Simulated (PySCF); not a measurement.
Orbital gap (eV) of eight boron compounds: PBE beside M06-2X, computed with PySCF for isolated molecules in the bases named; differences from unrounded values. The eight are the first of their class met in an unordered collection, after screening for sound electronic states; none was chosen by its value. Each molecule has one DFT geometry for both levels.

```csv
molecule,basis,M06-2X,PBE,difference
"C2H4BFO2, SMILES O[C@@H]1COB1F",def2-TZVP,9.89,5.14,-4.75
"C4H8BF, SMILES CB(C)/C=C\F",def2-TZVP,8.58,4.35,-4.23
"C₃H₇BO₂, SMILES C[C@@H]1COB1O",def2-TZVP,10.46,?,?
"C4H6BNO, SMILES C=C1OC(=C)B1N",def2-TZVP,7.13,3.06,-4.07
"prop-1-ynylboronic acid (C₃H₅BO₂), SMILES OB(O)C#CC",def2-TZVP,9.50,?,?
"C₄H₅BO₂, SMILES C=C1C=COB1O",def2-TZVP,7.03,3.11,-3.92
"C₃H₆BNO, SMILES CB(C)OC#N",def2-TZVP,10.47,?,?
"C3H7BN2, SMILES NB(C=C=C)N",def2-TZVP,9.15,4.54,-4.62
```

### Question
Complete the blanks. (Estimate from the structure and the level; the computed values follow.)

### Answer

- C₃H₇BO₂, SMILES C[C@@H]1COB1O, PBE: 6.36
- C₃H₇BO₂, SMILES C[C@@H]1COB1O, difference: -4.09
- prop-1-ynylboronic acid (C₃H₅BO₂), SMILES OB(O)C#CC, PBE: 5.18
- prop-1-ynylboronic acid (C₃H₅BO₂), SMILES OB(O)C#CC, difference: -4.33
- C₃H₆BNO, SMILES CB(C)OC#N, PBE: 5.72
- C₃H₆BNO, SMILES CB(C)OC#N, difference: -4.75

PBE lies below M06-2X in 8 and above it in 0 of the eight; the mean signed difference is -4.35 and the largest -4.75 eV.
